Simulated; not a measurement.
Values are calculated unless marked as measured or tabulated.
All-electron atom: Sg2+ in [Rn] 5f14 6d4 (not the ground configuration).

Code: a radial shooting solver on a logarithmic mesh with Libxc functionals. Model: Dirac Kohn-Sham, PBE, spin-unpolarised, spherical densities, point nucleus; open shells fill j = l - 1/2 first.

Energy parts (Ry):
| part | energy |
|---|---|
| total | -81654.7191 |
| kinetic | 111702.8656 |
| electron-nucleus | -221608.9296 |
| Hartree | 29511.2813 |
| exchange-correlation | -1259.9364 |

Orbitals (lengths in bohr, moments of r in powers of bohr; <r^-3> diverges for s and p1/2; r(max) is where P^2 peaks):
| orbital | occ. | eigenvalue (Ry) | r(max) | <r^-3> | <1/r> | small-component weight |
|---|---|---|---|---|---|---|
| 1s1/2 | 2 | -12197.53 | 0.006024 | - | 165.8 | 1.81e-01 |
| 2s1/2 | 2 | -2414.489 | 0.03827 | - | 43.44 | 4.39e-02 |
| 2p1/2 | 2 | -2335.523 | 0.02593 | - | 43.14 | 4.41e-02 |
| 2p3/2 | 4 | -1747.793 | 0.03693 | 59880 | 26.91 | 3.45e-02 |
| 3s1/2 | 2 | -636.7428 | 0.1094 | - | 15.37 | 1.53e-02 |
| 3p1/2 | 2 | -601.4856 | 0.1004 | - | 15.21 | 1.53e-02 |
| 3p3/2 | 4 | -461.1125 | 0.1218 | 15840 | 10.88 | 1.25e-02 |
| 3d3/2 | 4 | -409.7983 | 0.09255 | 2858 | 10.78 | 1.24e-02 |
| 3d5/2 | 6 | -384.3159 | 0.09794 | 1994 | 10.07 | 1.17e-02 |
| 4s1/2 | 2 | -176.4125 | 0.2425 | - | 6.554 | 5.86e-03 |
| 4p1/2 | 2 | -160.0243 | 0.2376 | - | 6.416 | 5.75e-03 |
| 4p3/2 | 4 | -120.9345 | 0.2774 | 4516 | 4.943 | 4.66e-03 |
| 4d3/2 | 4 | -96.40948 | 0.2636 | 788.1 | 4.773 | 4.44e-03 |
| 4d5/2 | 6 | -89.77547 | 0.2742 | 531.7 | 4.521 | 4.20e-03 |
| 4f5/2 | 6 | -57.48893 | 0.2262 | 141.6 | 4.297 | 3.85e-03 |
| 4f7/2 | 8 | -55.58548 | 0.2307 | 129.7 | 4.203 | 3.76e-03 |
| 5s1/2 | 2 | -43.60763 | 0.4877 | - | 2.998 | 2.13e-03 |
| 5p1/2 | 2 | -36.65005 | 0.4956 | - | 2.875 | 2.01e-03 |
| 5p3/2 | 4 | -25.99783 | 0.5727 | 1222 | 2.304 | 1.58e-03 |
| 5d3/2 | 4 | -16.15042 | 0.5985 | 187.6 | 2.091 | 1.35e-03 |
| 5d5/2 | 6 | -14.60920 | 0.6215 | 123.7 | 1.987 | 1.26e-03 |
| 6s1/2 | 2 | -7.77296 | 0.9986 | - | 1.272 | 5.57e-04 |
| 6p1/2 | 2 | -5.54458 | 1.068 | - | 1.146 | 4.62e-04 |
| 6p3/2 | 4 | -3.70399 | 1.279 | 193.7 | 0.8986 | 3.08e-04 |
| 5f5/2 | 6 | -3.41482 | 0.6977 | 21.11 | 1.540 | 8.00e-04 |
| 5f7/2 | 8 | -3.14346 | 0.7123 | 18.80 | 1.496 | 7.62e-04 |
| 6d3/2 | 4 | -1.42510 | 1.656 | 15.07 | 0.6227 | 1.45e-04 |
| 6d5/2 | 0 | -1.30684 | 1.760 | 9.228 | 0.5811 | 1.26e-04 |

The highest occupied level is 6d3/2 at -19.390 eV. The density falls to 0.001 e/bohr^3 at r = 3.91 bohr. Summed over all electrons, <r^2> = 58.10 bohr^2, which gives a Langevin (diamagnetic) susceptibility term of -46 x 10^-6 cm^3/mol.

The run behind this took 0.22 s (wall time) on one thread (processor not recorded).
